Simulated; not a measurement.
Results of a calculation; reference values are marked as such.
All-electron atom: Bk II in [Rn] 5f9 7p1 (not the ground configuration). Code: a radial shooting solver on a logarithmic mesh with Libxc functionals. Model: scalar-relativistic Kohn-Sham, PBE, spin-polarised, spherical densities, finite nucleus; open shells are filled with parallel spins first (spin-orbit coupling, left out, can overturn this in heavy ions); Fermi nuclear charge, rms radius 5.82 fm (estimated from 0.836 A^(1/3) + 0.57 fm).

Local quantities along the radius. ELF = 1/(1 + alpha^2) is the electron localisation function; alpha = (tau - tau_W)/tau_unif compares the Pauli kinetic energy density with that of the uniform gas (summed over spins). tau is taken from the large components.

```
   r/bohr * ELF (the largest magnitude, 1, reaches the edge; | marks zero)
0.0005166 |                                                      *
0.0007171 |                                                      *
0.0009955 |                                                      *
 0.001382 |                                                      *
 0.001918 |                                                      *
 0.002642 |                                                      *
 0.003667 |                                                      *
 0.005091 |                                                     *
 0.007067 |                                                   *
 0.009811 |                                           *
  0.01362 |                         *
  0.01891 |                  *
  0.02625 |                              *
  0.03643 |                                        *
  0.05017 |                                *
  0.06965 |                  *
  0.09669 |                                *
   0.1342 |                                   *
   0.1863 |                *
   0.2587 |                                   *
   0.3591 |                                *
   0.4984 |                *
   0.6919 |                                  *
   0.9529 |                         *
    1.323 |                          *
    1.836 |                            *
    2.549 |        *
    3.539 | *
    4.912 |                 *
    6.819 |              *
    9.466 | *
    13.14 *
```

On this mesh the ELF has minima near r = 0.019, 0.070, 0.19, 0.50, 1.1, 3.5 bohr, which separate the shells, and maxima near 0.036 (0.74), 0.11 (0.70), 0.30 (0.71), 0.69 (0.64), 1.6 (0.55), 5.8 (0.37).

Timing: the run behind this took 0.48 s of wall time on one thread (processor not recorded).
